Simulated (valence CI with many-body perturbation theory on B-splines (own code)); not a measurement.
**Ra LXXXIII: E2, M1, M2 decay**

Level of theory: relativistic CI+MBPT: four valence electrons over a frozen Dirac-Fock core [He], a basis of 11 s, 11 p, 9 d, 7 f, 5 g, 2 h, 1 i functions for each j, with the one-electron correlation potential Σ1 (screened to all orders), the two-electron term Σ2, the three-electron term Σ3, Breit, model QED; selected single and double excitations, second order for the rest (own B-spline code, finite nucleus).

No measured spectrum was set against this ion. As an estimate, large intervals hold to a few tenths of a per cent, small ones and those within an open d or f shell to about a per cent. Among the levels kept, up to 280 cm⁻¹ of a level comes from second order outside the variational space, and about a tenth of that is noise between levels of different J, which matters for small intervals.

Lines 1 to 50 of 62 in falling wavelength, among levels below 1524.1 Ry, chosen from the decays that carry over 1 % of a level's rate. Wavelengths and rates use the calculated energies. Electric multipoles are in the length gauge, E1 and E2 with the static RPA response of the core. Weak lines are less certain than strong ones. Lines between different terms over intervals too small for the method are left out, as are lines whose strength nearly cancels. The highest levels of a list are the least certain.

Levels are named by their leading jj configuration (3d3/2^4 stands for four electrons in 3d with j = 3/2), which in mixed levels can hold well under half, so a name can repeat and another be missing. Letters in brackets count levels of one name in rising energy.

| λ vac (Å) | Upper | Lower | Type | A (s⁻¹) | Branch % |
| --- | --- | --- | --- | --- | --- |
| 3.906 | (2s 2p1/2 2p3/2^2) J=2 [a] | (2s 2p1/2^2 2p3/2) J=2 | M1 | 2.18e+11 | 1.2 |
| 3.865 | (2s^2 2p1/2 2p3/2) J=1 | (2s^2 2p1/2^2) J=0 | M1 | 1.93e+11 | 100.0 |
| 3.844 | (2s^2 2p1/2 2p3/2) J=2 | (2s^2 2p1/2^2) J=0 | E2 | 2.20e+09 | 100.0 |
| 3.816 | (2s^2 2p3/2^2) J=2 | (2s^2 2p1/2 2p3/2) J=2 | M1 | 1.49e+11 | 21.2 |
| 3.796 | (2s^2 2p3/2^2) J=2 | (2s^2 2p1/2 2p3/2) J=1 | M1 | 1.48e+11 | 21.0 |
| 3.793 | (2s^2 2p3/2 3d5/2) J=4 | (2s^2 2p1/2 3d5/2) J=3 | M1 | 1.20e+11 | 2.2 |
| 3.703 | (2s^2 2p3/2^2) J=0 | (2s^2 2p1/2 2p3/2) J=1 | M1 | 3.14e+11 | 41.9 |
| 0.9825 | (2s 2p1/2^2 3p1/2) J=0 | (2s 2p1/2^2 2p3/2) J=1 | M1 | 3.67e+11 | 2.9 |
| 0.9756 | (2s^2 2p3/2 3p1/2) J=2 | (2s^2 2p3/2^2) J=0 | E2 | 1.59e+12 | 9.0 |
| 0.9740 | (2s^2 2p1/2 3p1/2) J=1 | (2s^2 2p1/2 2p3/2) J=2 | E2 | 4.14e+12 | 43.7 |
| 0.9740 | (2s^2 2p1/2 3p1/2) J=1 | (2s^2 2p1/2 2p3/2) J=2 | M1 | 3.12e+11 | 3.3 |
| 0.9738 | (2s 2p1/2^2 3p1/2) J=0 | (2s 2p1/2^2 2p3/2) J=2 | E2 | 8.23e+12 | 65.4 |
| 0.9727 | (2s^2 2p1/2 3p1/2) J=1 | (2s^2 2p1/2 2p3/2) J=1 | E2 | 4.14e+12 | 43.7 |
| 0.9694 | (2s^2 2p3/2 3p1/2) J=1 | (2s^2 2p3/2^2) J=2 | E2 | 4.17e+12 | 21.5 |
| 0.9694 | (2s^2 2p3/2 3p1/2) J=1 | (2s^2 2p3/2^2) J=2 | M1 | 3.10e+11 | 1.6 |
| 0.9694 | (2s^2 2p3/2 3p1/2) J=2 | (2s^2 2p3/2^2) J=2 | E2 | 5.79e+12 | 32.6 |
| 0.9694 | (2s^2 2p3/2 3p1/2) J=2 | (2s^2 2p3/2^2) J=2 | M1 | 1.87e+11 | 1.1 |
| 0.9689 | (2s^2 2p1/2 3p1/2) J=0 | (2s^2 2p1/2 2p3/2) J=2 | E2 | 8.21e+12 | 50.9 |
| 0.9676 | (2s^2 2p1/2 3p1/2) J=0 | (2s^2 2p1/2 2p3/2) J=1 | M1 | 3.62e+11 | 2.2 |
| 0.9154 | (2s 2p1/2 2p3/2 3p3/2) J=4 | (2s 2p1/2 2p3/2^2) J=2 [b] | E2 | 2.81e+11 | 2.2 |
| 0.9134 | (2s^2 2p3/2 3d5/2) J=4 | (2s 2p1/2 2p3/2^2) J=2 [b] | E2 | 6.73e+10 | 1.3 |
| 0.9071 | (2s 2p1/2 2p3/2 3p3/2) J=4 | (2s 2p1/2 2p3/2^2) J=3 | E2 | 2.20e+12 | 17.5 |
| 0.9064 | (2s 2p1/2 2p3/2 3p3/2) J=0 [b] | (2s 2p1/2 2p3/2^2) J=2 [b] | E2 | 4.80e+12 | 4.7 |
| 0.9064 | (2s^2 2p3/2 3p3/2) J=2 | (2s^2 2p3/2^2) J=0 | E2 | 1.71e+12 | 6.0 |
| 0.9064 | (2s 2p1/2 2p3/2 3p3/2) J=3 [a] | (2s 2p1/2 2p3/2^2) J=2 [a] | E2 | 2.72e+12 | 3.6 |
| 0.9055 | (2s 2p1/2 2p3/2 3p3/2) J=1 [d] | (2s 2p1/2 2p3/2^2) J=2 [b] | E2 | 2.70e+12 | 1.5 |
| 0.9051 | (2s^2 2p3/2 3d5/2) J=4 | (2s 2p1/2 2p3/2^2) J=3 | E2 | 5.57e+11 | 10.4 |
| 0.9050 | (2s 2p1/2 2p3/2 3p3/2) J=1 [d] | (2s 2p1/2 2p3/2^2) J=1 [a] | E2 | 2.45e+12 | 1.4 |
| 0.9049 | (2s 2p1/2^2 3p3/2) J=2 | (2s 2p1/2^2 2p3/2) J=2 | E2 | 2.75e+12 | 1.1 |
| 0.9046 | (2s^2 2p1/2 3p3/2) J=2 | (2s^2 2p1/2 2p3/2) J=2 | E2 | 2.95e+12 | 15.8 |
| 0.9045 | (2s^2 2p1/2 3p3/2) J=1 | (2s^2 2p1/2 2p3/2) J=2 | E2 | 2.12e+12 | 14.6 |
| 0.9040 | (2s 2p1/2 2p3/2 3p3/2) J=4 | (2s 2p1/2 2p3/2^2) J=2 [a] | E2 | 1.41e+11 | 1.1 |
| 0.9036 | (2s^2 2p3/2 3p3/2) J=3 | (2s^2 2p3/2^2) J=2 | E2 | 3.38e+12 | 12.4 |
| 0.9035 | (2s^2 2p3/2 3p3/2) J=1 | (2s^2 2p3/2^2) J=2 | E2 | 3.39e+12 | 11.6 |
| 0.9034 | (2s^2 2p1/2 3p3/2) J=2 | (2s^2 2p1/2 2p3/2) J=1 | E2 | 1.28e+12 | 6.9 |
| 0.9033 | (2s^2 2p1/2 3p3/2) J=1 | (2s^2 2p1/2 2p3/2) J=1 | E2 | 2.13e+12 | 14.7 |
| 0.8987 | (2s^2 2p3/2 3p3/2) J=0 | (2s^2 2p3/2^2) J=2 | E2 | 8.61e+12 | 24.1 |
| 0.8953 | (2s 2p1/2 2p3/2 3p3/2) J=0 [b] | (2s 2p1/2 2p3/2^2) J=2 [a] | E2 | 1.17e+12 | 1.1 |
| 0.8818 | (2s^2 2p3/2 3d5/2) J=4 | (2s^2 2p3/2^2) J=2 | M2 | 2.67e+11 | 5.0 |
| 0.7357 | (2s 2p1/2 2p3/2 3p3/2) J=3 [a] | (2s 2p1/2^2 2p3/2) J=2 | E2 | 1.23e+12 | 1.6 |
| 0.7341 | (2s 2p1/2 2p3/2 3p3/2) J=4 | (2s 2p1/2^2 2p3/2) J=2 | E2 | 2.66e+12 | 21.2 |
| 0.7328 | (2s^2 2p3/2 3d5/2) J=4 | (2s 2p1/2^2 2p3/2) J=2 | E2 | 2.05e+12 | 38.5 |
| 0.7325 | (2s 2p1/2 2p3/2 3p3/2) J=1 [d] | (2s 2p1/2^2 2p3/2) J=1 | E2 | 2.84e+12 | 1.6 |
| 0.7323 | (2s^2 2p1/2 3p3/2) J=2 | (2s^2 2p1/2^2) J=0 | E2 | 4.32e+12 | 23.2 |
| 0.7322 | (2s^2 2p1/2 3p3/2) J=1 | (2s^2 2p1/2^2) J=0 | M1 | 2.22e+11 | 1.5 |
| 0.7306 | (2s^2 2p3/2 3p3/2) J=3 | (2s^2 2p1/2 2p3/2) J=2 | E2 | 2.20e+12 | 8.1 |
| 0.7305 | (2s^2 2p3/2 3p3/2) J=1 | (2s^2 2p1/2 2p3/2) J=2 | E2 | 4.74e+12 | 16.3 |
| 0.7299 | (2s^2 2p3/2 3p3/2) J=3 | (2s^2 2p1/2 2p3/2) J=1 | E2 | 3.25e+12 | 12.0 |
| 0.7298 | (2s^2 2p3/2 3p3/2) J=1 | (2s^2 2p1/2 2p3/2) J=1 | E2 | 5.43e+11 | 1.9 |
| 0.7289 | (2s^2 2p3/2 3p3/2) J=2 | (2s^2 2p1/2 2p3/2) J=2 | E2 | 3.77e+12 | 13.2 |

Timing: the run behind this took 3.9 min (wall time) on one thread of Arm Neoverse V1. The host was shared with other jobs, which can slow a run.
